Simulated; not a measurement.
Results of a calculation; reference values are marked as such.
Kinetic energies: the exact non-interacting value of the Kohn-Sham orbitals and orbital-free approximations, as 100 (|E| - |E exact|)/|E exact|, negative where the magnitude is too small. Species: Mo [Kr] 4d5 5s1; Al2+ [Ne] 3s1. Code: a radial shooting solver on a logarithmic mesh with Libxc functionals. Model: non-relativistic Kohn-Sham, exchange-only B88, spin-polarised, spherical densities, point nucleus. Every spin shell is full or empty, so the densities are truly spherical. Functionals are evaluated on that one density, not self-consistently.

functional	Mo	Al2+
exact (hartree)	3975.61	241.033
Thomas-Fermi	-5.57	-7.72
TF + vW/9	-0.68	-0.50
APBEK	+0.14	+0.27
Perdew 92	-0.67	-0.49
Thakkar	-0.50	0.00
Pearson	-0.97	-1.84
DePristo-Kress	-0.06	+0.03
Ernzerhof	-0.37	+0.27

Run times: of two timed runs behind this, the shorter needed 0.17 s of wall time and the longer 0.28 s, on one thread (processor not recorded).
